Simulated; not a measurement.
Values are calculated unless marked as measured or tabulated.
Ra, configuration [Rn] 7s2 (the NIST ground configuration).

Level of theory: scalar-relativistic Kohn-Sham, LDA (Slater exchange, Perdew-Wang correlation), spin-polarised, spherical densities, finite nucleus; Fermi nuclear charge, rms radius 5.7211 fm (a radial shooting solver on a logarithmic mesh with Libxc functionals).

Energy parts (Ry):
| part | energy |
|---|---|
| total | -49900.4277 |
| kinetic | 57608.9032 |
| electron-nucleus | -125464.2147 |
| Hartree | 18801.8147 |
| exchange-correlation | -846.9309 |

Orbitals (lengths in bohr, moments of r in powers of bohr; <r^-3> diverges for s and p1/2; r(max) is where P^2 peaks):
| orbital | occ. | eigenvalue (Ry) | r(max) | <r> | <r^-3> |
|---|---|---|---|---|---|
| 1s | 2 | -7646.921 | 0.008793 | 0.01457 | - |
| 2s | 2 | -1405.614 | 0.05170 | 0.06124 | - |
| 2p | 6 | -1185.542 | 0.04365 | 0.05641 | 39380 |
| 3s | 2 | -348.6631 | 0.1460 | 0.1580 | - |
| 3p | 6 | -286.8076 | 0.1476 | 0.1612 | 9384 |
| 3d | 10 | -229.1708 | 0.1204 | 0.1463 | 1084 |
| 4s | 2 | -85.46974 | 0.3261 | 0.3442 | - |
| 4p | 6 | -65.21505 | 0.3465 | 0.3690 | 2407 |
| 4d | 10 | -43.51976 | 0.3504 | 0.3844 | 250.6 |
| 4f | 14 | -20.05360 | 0.3076 | 0.3877 | 54.35 |
| 5s | 2 | -17.80663 | 0.6883 | 0.7313 | - |
| 5p | 6 | -11.73283 | 0.7648 | 0.8254 | 530.5 |
| 5d | 10 | -5.09173 | 0.8816 | 0.9962 | 42.53 |
| 6s | 2 | -2.58302 | 1.514 | 1.672 | - |
| 6p | 6 | -1.22837 | 1.831 | 2.096 | 75.53 |
| 7s | 2 | -0.25126 | 4.021 | 4.681 | - |

The highest occupied level is 7s at -3.419 eV. Summed over all electrons, <r^2> = 108.5 bohr^2, which gives a Langevin (diamagnetic) susceptibility term of -86 x 10^-6 cm^3/mol. The electron density at the nucleus is 4.827e+06 e/bohr^3 (large components only).

The run behind this took 0.4 s on one thread (processor not recorded).
